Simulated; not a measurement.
Reactions of C2H3B (`BC#C`).

Computed with an electronic-structure code on PBE0-D4/def2-TZVP structures; ΔE is electronic, products minus reactants. CCSD(T)/CBS is the MP2 limit (def2-TZVPP, def2-QZVPP) plus CCSD(T) − MP2 in def2-TZVPP, frozen cores. This one scheme is used for every species. Functionals use def2-TZVPP. B3LYP here is the variant with VWN-RPA as its local correlation; programs differ in this. Scalar relativity is left out up to krypton. Each species was taken in one conformer, which may not be the lowest.

```
                                              reaction  PBE-D4 (eV)  B3LYP-D4 (eV)  r2SCAN-D4 (eV)  CCSD(T)/CBS(def2) (eV)
 `BC#C` + `[SiH3]N[SiH3]` → `BN([SiH3])[SiH3]` + `C#C`        -0.66          -0.68           -0.65                   -0.76
               `BC#C` + `O[SiH3]` → `BO[SiH3]` + `C#C`        -0.76          -0.85           -0.79                   -0.89
           `BC#C` + `C[SiH2]BS` → `C#CSB[SiH2]C` + BH₃         1.23           1.54            1.32                    1.40
            `BC#C` + `N[SiH2]P` → `B[SiH](N)P` + `C#C`         0.43           0.75            0.58                    0.65
`BC#C` + `[F][Zn][CH2]Cl` → `B[CH](Cl)[Zn][F]` + `C#C`         0.07           0.18            0.10                    0.07
          `BC#C` + `O1[SiH2]P1` → `B[SiH]1OP1` + `C#C`         0.48           0.61            0.57                    0.58
```

Largest T1 diagnostic: 0.021, for `B[SiH]1OP1`.

Wall-clock times of runs on species here (4 to 13 atoms): PBE-D4/def2-TZVPP single point (15 runs), 0.4 to 12 s each; PBE0-D4/def2-TZVP vibrational analysis (13 runs), 3.5 s to 4.9 min each. They ran on 2 to 4 threads of various AMD EPYC, Arm Neoverse and Intel Xeon processors (where recorded). Some hosts were shared, so the times are rough. The program was a development build.
